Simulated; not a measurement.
Input: A basis named .json is the Basis Set Exchange file of that set.

Input:
```yaml
crystal:
  periodic: [false, false, false]
  atoms:
    - {symbol: I, position_ang: [-1.85979164, 0.09530544, 0.01461599]}
    - {symbol: C, position_ang: [-0.00420179, -1.24815986, 0.21982951]}
    - {symbol: I, position_ang: [1.86058508, 0.07601455, -0.02380418]}
    - {symbol: H, position_ang: [-0.01684171, -1.59100025, -0.83200298]}
basis:
  gaussian:
    orbitals: def2-QZVPP.json
    fitting: {mean_field: def2-universal-jkfit, correlation: def2-QZVPP-RIFIT.json}
total_charge: -1
magnetization: {spin_polarized: false}
correlation: {method: mp2, electrons: outside_noble_gas}
```

What final total energy does it print?

-632.26958 Eh (RI-MP2/def2-QZVPP). The basis has 251 functions.
